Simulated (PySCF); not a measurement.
PySCF input for GeFCl2Br, SMILES [Cl][Ge]([Br])([Cl])[F], CAM-B3LYP/def2-TZVP. Coordinates come from a PBE-D3(BJ)/def2-SVP optimisation.

```python
import numpy as np
from pyscf import gto, scf, dft, lo
from pyscf.data import radii
from pyscf.prop.polarizability import rks as pol

mol = gto.M(
    atom='''
    F    -0.66201058   -1.95085146   -0.00000001
    Ge   -0.40694414   -0.22923640    0.00000000
    Cl   -1.34057232    0.55889824    1.75979375
    Cl   -1.34057231    0.55889824   -1.75979376
    Br    1.84456476    0.16830537    0.00000000
    ''',
    basis='def2-TZVP',
    charge=0,
    spin=0,
    symmetry=True,
    max_memory=1600,
    verbose=4,
)
mf = dft.RKS(mol, xc='cam-b3lyp').density_fit(auxbasis='def2-universal-jkfit')
mf.grids.level = 3
mf.conv_tol = 1e-10
mf.max_cycle = 100
mf.kernel()
mf.analyze()

# [left out here: the lines that compute and print the populations, bond orders, multipoles, ESP charges and polarizability]
```

It prints:

```
[...]
MO #124 (A" #47), energy= 1.77776442626437 occ= 0
MO #125 (A" #48), energy= 1.79675151089276 occ= 0
MO #126 (A' #78), energy= 1.79966792676805 occ= 0
MO #127 (A" #49), energy= 1.82026356478076 occ= 0
MO #128 (A' #79), energy= 1.84149865003664 occ= 0
MO #129 (A" #50), energy= 1.86706846769651 occ= 0
MO #130 (A' #80), energy= 1.87593440791452 occ= 0
MO #131 (A" #51), energy= 1.8920155592695 occ= 0
MO #132 (A' #81), energy= 1.91997498240967 occ= 0
MO #133 (A' #82), energy= 1.94217555054682 occ= 0
MO #134 (A' #83), energy= 1.95694476001383 occ= 0
MO #135 (A" #52), energy= 1.96428405975957 occ= 0
MO #136 (A' #84), energy= 2.0026645519594 occ= 0
MO #137 (A" #53), energy= 2.06324815323854 occ= 0
MO #138 (A' #85), energy= 2.11450508789399 occ= 0
MO #139 (A" #54), energy= 2.12665463371118 occ= 0
MO #140 (A" #55), energy= 2.12856350926547 occ= 0
MO #141 (A' #86), energy= 2.13029074970392 occ= 0
MO #142 (A' #87), energy= 2.13597427871936 occ= 0
MO #143 (A" #56), energy= 2.14643372172242 occ= 0
MO #144 (A" #57), energy= 2.16331114893045 occ= 0
MO #145 (A' #88), energy= 2.17755351779916 occ= 0
MO #146 (A' #89), energy= 2.22759586441331 occ= 0
MO #147 (A' #90), energy= 2.23701485024117 occ= 0
MO #148 (A" #58), energy= 2.25598644013245 occ= 0
MO #149 (A' #91), energy= 2.26828285212419 occ= 0
MO #150 (A" #59), energy= 2.28040435786785 occ= 0
MO #151 (A' #92), energy= 2.28817178959966 occ= 0
MO #152 (A' #93), energy= 2.32490626094935 occ= 0
MO #153 (A" #60), energy= 2.32721116570798 occ= 0
MO #154 (A' #94), energy= 2.35611517724097 occ= 0
MO #155 (A" #61), energy= 2.38384108572446 occ= 0
MO #156 (A" #62), energy= 2.44834877769438 occ= 0
MO #157 (A' #95), energy= 2.47495898180747 occ= 0
MO #158 (A" #63), energy= 2.53117853617713 occ= 0
MO #159 (A' #96), energy= 2.56357096974033 occ= 0
MO #160 (A' #97), energy= 2.68719672385505 occ= 0
MO #161 (A" #64), energy= 2.7848843402114 occ= 0
MO #162 (A' #98), energy= 2.79341971668537 occ= 0
MO #163 (A" #65), energy= 2.83113878279408 occ= 0
MO #164 (A" #66), energy= 2.87438701390228 occ= 0
MO #165 (A' #99), energy= 2.91020764877914 occ= 0
MO #166 (A' #100), energy= 2.92904112302731 occ= 0
MO #167 (A' #101), energy= 3.39765127751297 occ= 0
MO #168 (A" #67), energy= 3.3990999575422 occ= 0
MO #169 (A' #102), energy= 3.50176815671809 occ= 0
MO #170 (A' #103), energy= 4.01351766436535 occ= 0
MO #171 (A' #104), energy= 4.03737306810063 occ= 0
MO #172 (A" #68), energy= 4.04087371877516 occ= 0
MO #173 (A' #105), energy= 4.08458753212982 occ= 0
MO #174 (A' #106), energy= 4.14713453683204 occ= 0
MO #175 (A" #69), energy= 4.15153246109896 occ= 0
MO #176 (A' #107), energy= 4.73188229113907 occ= 0
MO #177 (A" #70), energy= 4.73774421217963 occ= 0
MO #178 (A' #108), energy= 4.86097911340681 occ= 0
MO #179 (A' #109), energy= 5.65618079181014 occ= 0
MO #180 (A" #71), energy= 6.93098642623149 occ= 0
MO #181 (A' #110), energy= 6.93150176538133 occ= 0
MO #182 (A' #111), energy= 6.93217779602395 occ= 0
MO #183 (A" #72), energy= 6.93338053849379 occ= 0
MO #184 (A" #73), energy= 6.97172309424393 occ= 0
MO #185 (A' #112), energy= 6.97198701446258 occ= 0
MO #186 (A' #113), energy= 7.00655086180884 occ= 0
MO #187 (A' #114), energy= 7.52844736801669 occ= 0
MO #188 (A' #115), energy= 8.35280597845016 occ= 0
MO #189 (A" #74), energy= 8.35410265344592 occ= 0
MO #190 (A' #116), energy= 8.57745935211197 occ= 0
MO #191 (A" #75), energy= 8.57795865448092 occ= 0
MO #192 (A' #117), energy= 8.90114733644344 occ= 0
MO #193 (A' #118), energy= 10.733157907095 occ= 0
MO #194 (A" #76), energy= 10.7359590876908 occ= 0
MO #195 (A" #77), energy= 10.7448880619128 occ= 0
MO #196 (A' #119), energy= 10.7452751210936 occ= 0
MO #197 (A' #120), energy= 11.0050245554004 occ= 0
MO #198 (A" #78), energy= 11.0373814962472 occ= 0
MO #199 (A" #79), energy= 25.0755610191165 occ= 0
MO #200 (A' #121), energy= 25.1005467592493 occ= 0
MO #201 (A' #122), energy= 56.9420908691731 occ= 0
 ** Mulliken pop on meta-lowdin orthogonal AOs  **
 ** Mulliken pop  **
pop of  0 F 1s            1.99996
pop of  0 F 2s            1.87547
pop of  0 F 3s            0.00265
pop of  0 F 4s            0.00048
pop of  0 F 5s            0.00004
pop of  0 F 2px           1.93352
pop of  0 F 2py           1.71748
pop of  0 F 2pz           1.93839
pop of  0 F 3px           0.00225
pop of  0 F 3py           0.00064
pop of  0 F 3pz           0.00214
pop of  0 F 4px           0.00014
pop of  0 F 4py           0.00064
pop of  0 F 4pz           0.00013
pop of  0 F 3dxy          0.00150
pop of  0 F 3dyz          0.00137
pop of  0 F 3dz^2         0.00084
pop of  0 F 3dxz          0.00005
pop of  0 F 3dx2-y2       0.00241
pop of  0 F 4dxy          0.00021
pop of  0 F 4dyz          0.00018
pop of  0 F 4dz^2         0.00015
pop of  0 F 4dxz          0.00001
pop of  0 F 4dx2-y2       0.00042
pop of  0 F 4f-3          0.00006
pop of  0 F 4f-2          0.00000
pop of  0 F 4f-1          0.00004
pop of  0 F 4f+0          0.00002
pop of  0 F 4f+1          0.00000
pop of  0 F 4f+2          0.00002
pop of  0 F 4f+3          0.00004
pop of  1 Ge 1s           1.99998
pop of  1 Ge 2s           1.99968
pop of  1 Ge 3s           1.99894
pop of  1 Ge 4s           1.00820
pop of  1 Ge 5s           0.01210
pop of  1 Ge 6s           0.00112
pop of  1 Ge 2px          1.99995
pop of  1 Ge 2py          1.99995
pop of  1 Ge 2pz          1.99995
pop of  1 Ge 3px          1.99977
pop of  1 Ge 3py          1.99977
pop of  1 Ge 3pz          1.99977
pop of  1 Ge 4px          0.62111
pop of  1 Ge 4py          0.49710
pop of  1 Ge 4pz          0.60664
pop of  1 Ge 5px          0.01690
pop of  1 Ge 5py          0.01528
pop of  1 Ge 5pz          0.01743
pop of  1 Ge 6px          0.00055
pop of  1 Ge 6py          0.00024
pop of  1 Ge 6pz          0.00045
pop of  1 Ge 3dxy         1.99964
pop of  1 Ge 3dyz         1.99964
pop of  1 Ge 3dz^2        1.99944
pop of  1 Ge 3dxz         1.99947
pop of  1 Ge 3dx2-y2      1.99938
pop of  1 Ge 4dxy         0.00724
pop of  1 Ge 4dyz         0.00771
pop of  1 Ge 4dz^2        0.00670
pop of  1 Ge 4dxz         0.00631
pop of  1 Ge 4dx2-y2      0.00721
pop of  1 Ge 5dxy         0.00376
pop of  1 Ge 5dyz         0.00332
pop of  1 Ge 5dz^2        0.00243
pop of  1 Ge 5dxz         0.00277
pop of  1 Ge 5dx2-y2      0.00239
pop of  1 Ge 6dxy         0.00040
pop of  1 Ge 6dyz         0.00054
pop of  1 Ge 6dz^2        0.00095
pop of  1 Ge 6dxz         0.00095
pop of  1 Ge 6dx2-y2      0.00090
pop of  1 Ge 4f-3         0.00141
pop of  1 Ge 4f-2         0.00053
pop of  1 Ge 4f-1         0.00121
pop of  1 Ge 4f+0         0.00204
pop of  1 Ge 4f+1         0.00169
pop of  1 Ge 4f+2         0.00223
pop of  1 Ge 4f+3         0.00203
pop of  2 Cl 1s           1.99999
pop of  2 Cl 2s           1.99969
pop of  2 Cl 3s           1.87415
pop of  2 Cl 4s           0.00163
pop of  2 Cl 5s           0.00019
pop of  2 Cl 2px          1.99991
pop of  2 Cl 2py          1.99992
pop of  2 Cl 2pz          1.99990
pop of  2 Cl 3px          1.84532
pop of  2 Cl 3py          1.86835
pop of  2 Cl 3pz          1.62350
pop of  2 Cl 4px          0.00168
pop of  2 Cl 4py          0.00114
pop of  2 Cl 4pz          0.00214
pop of  2 Cl 5px          0.00013
pop of  2 Cl 5py          0.00012
pop of  2 Cl 5pz          0.00027
pop of  2 Cl 6px          0.00013
pop of  2 Cl 6py          0.00010
pop of  2 Cl 6pz          0.00011
pop of  2 Cl 3dxy         0.00175
pop of  2 Cl 3dyz         0.00483
pop of  2 Cl 3dz^2        0.00537
pop of  2 Cl 3dxz         0.00574
pop of  2 Cl 3dx2-y2      0.00117
pop of  2 Cl 4dxy         0.00011
pop of  2 Cl 4dyz         0.00025
pop of  2 Cl 4dz^2        0.00034
pop of  2 Cl 4dxz         0.00028
pop of  2 Cl 4dx2-y2      0.00013
pop of  2 Cl 4f-3         0.00004
pop of  2 Cl 4f-2         0.00028
pop of  2 Cl 4f-1         0.00031
pop of  2 Cl 4f+0         0.00024
pop of  2 Cl 4f+1         0.00038
pop of  2 Cl 4f+2         0.00018
pop of  2 Cl 4f+3         0.00004
pop of  3 Cl 1s           1.99999
pop of  3 Cl 2s           1.99969
pop of  3 Cl 3s           1.87415
pop of  3 Cl 4s           0.00163
pop of  3 Cl 5s           0.00019
pop of  3 Cl 2px          1.99991
pop of  3 Cl 2py          1.99992
pop of  3 Cl 2pz          1.99990
pop of  3 Cl 3px          1.84532
pop of  3 Cl 3py          1.86835
pop of  3 Cl 3pz          1.62350
pop of  3 Cl 4px          0.00168
pop of  3 Cl 4py          0.00114
pop of  3 Cl 4pz          0.00214
pop of  3 Cl 5px          0.00013
pop of  3 Cl 5py          0.00012
pop of  3 Cl 5pz          0.00027
pop of  3 Cl 6px          0.00013
pop of  3 Cl 6py          0.00010
pop of  3 Cl 6pz          0.00011
pop of  3 Cl 3dxy         0.00175
pop of  3 Cl 3dyz         0.00483
pop of  3 Cl 3dz^2        0.00537
pop of  3 Cl 3dxz         0.00574
pop of  3 Cl 3dx2-y2      0.00117
pop of  3 Cl 4dxy         0.00011
pop of  3 Cl 4dyz         0.00025
pop of  3 Cl 4dz^2        0.00034
pop of  3 Cl 4dxz         0.00028
pop of  3 Cl 4dx2-y2      0.00013
pop of  3 Cl 4f-3         0.00004
pop of  3 Cl 4f-2         0.00028
pop of  3 Cl 4f-1         0.00031
pop of  3 Cl 4f+0         0.00024
pop of  3 Cl 4f+1         0.00038
pop of  3 Cl 4f+2         0.00018
pop of  3 Cl 4f+3         0.00004
pop of  4 Br 1s           1.99997
pop of  4 Br 2s           1.99928
pop of  4 Br 3s           1.99857
pop of  4 Br 4s           1.91476
pop of  4 Br 5s           0.00173
pop of  4 Br 6s           0.00179
pop of  4 Br 2px          1.99998
pop of  4 Br 2py          1.99998
pop of  4 Br 2pz          1.99998
pop of  4 Br 3px          1.99965
pop of  4 Br 3py          1.99977
pop of  4 Br 3pz          1.99977
pop of  4 Br 4px          1.39170
pop of  4 Br 4py          1.91313
pop of  4 Br 4pz          1.93418
pop of  4 Br 5px          0.00335
pop of  4 Br 5py          0.00107
pop of  4 Br 5pz          0.00141
pop of  4 Br 6px          0.00048
pop of  4 Br 6py          0.00022
pop of  4 Br 6pz          0.00021
pop of  4 Br 3dxy         1.99991
pop of  4 Br 3dyz         1.99993
pop of  4 Br 3dz^2        1.99993
pop of  4 Br 3dxz         1.99991
pop of  4 Br 3dx2-y2      1.99991
pop of  4 Br 4dxy         0.00379
pop of  4 Br 4dyz         0.00022
pop of  4 Br 4dz^2        0.00288
pop of  4 Br 4dxz         0.00297
pop of  4 Br 4dx2-y2      0.00780
pop of  4 Br 5dxy         0.00041
pop of  4 Br 5dyz         0.00005
pop of  4 Br 5dz^2        0.00012
pop of  4 Br 5dxz         0.00050
pop of  4 Br 5dx2-y2      0.00036
pop of  4 Br 6dxy         0.00003
pop of  4 Br 6dyz         0.00001
pop of  4 Br 6dz^2        0.00002
pop of  4 Br 6dxz         0.00003
pop of  4 Br 6dx2-y2      0.00003
pop of  4 Br 4f-3         0.00053
pop of  4 Br 4f-2         0.00005
pop of  4 Br 4f-1         0.00004
pop of  4 Br 4f+0         0.00018
pop of  4 Br 4f+1         0.00043
pop of  4 Br 4f+2         0.00027
pop of  4 Br 4f+3         0.00066
 [note: PySCF takes these on meta-Lowdin orbitals]
 ** Mulliken atomic charges  **
charge of    0F =     -0.48124
charge of    1Ge =      1.14281
charge of    2Cl =     -0.23981
charge of    3Cl =     -0.23981
charge of    4Br =     -0.18196
Dipole moment(X, Y, Z, Debye):  0.57627,  0.99560,  0.00000
Mulliken charges [-0.3405  0.9367 -0.2092 -0.2092 -0.1779] spin [0. 0. 0. 0. 0.]
lowdin charges [-0.126  -0.3672  0.1643  0.1643  0.1646] spin [0. 0. 0. 0. 0.]
meta_lowdin charges [-0.4812  1.1428 -0.2398 -0.2398 -0.182 ] spin [0. 0. 0. 0. 0.]
IAO charges [-0.5019  1.1799 -0.2525 -0.2525 -0.173 ] spin [0. 0. 0. 0. 0.]
bond order F1-Ge2: Mayer 0.982, Wiberg (Lowdin) 1.484
bond order Ge2-Cl3: Mayer 1.112, Wiberg (Lowdin) 1.713
bond order Ge2-Cl4: Mayer 1.112, Wiberg (Lowdin) 1.713
bond order Ge2-Br5: Mayer 1.103, Wiberg (Lowdin) 1.696
dipole / D [0.5763 0.9956 0.    ] traceless quadrupole (Buckingham) / D A [[ 2.9141 -1.0326  0.    ]
 [-1.0326 -3.9855 -0.    ]
 [ 0.     -0.      1.0714]]
ESP charges [-0.1298  0.1157 -0.0084 -0.0084  0.031 ]
Isotropic polarizability 69.5158991264
Polarizability anisotropy 23.5200905653
 [note: both in bohr^3; this anisotropy uses only the diagonal elements in the input frame and omits xy = -2.109, so it is slightly below the rotation-invariant value]
```

Self-consistency was reached.
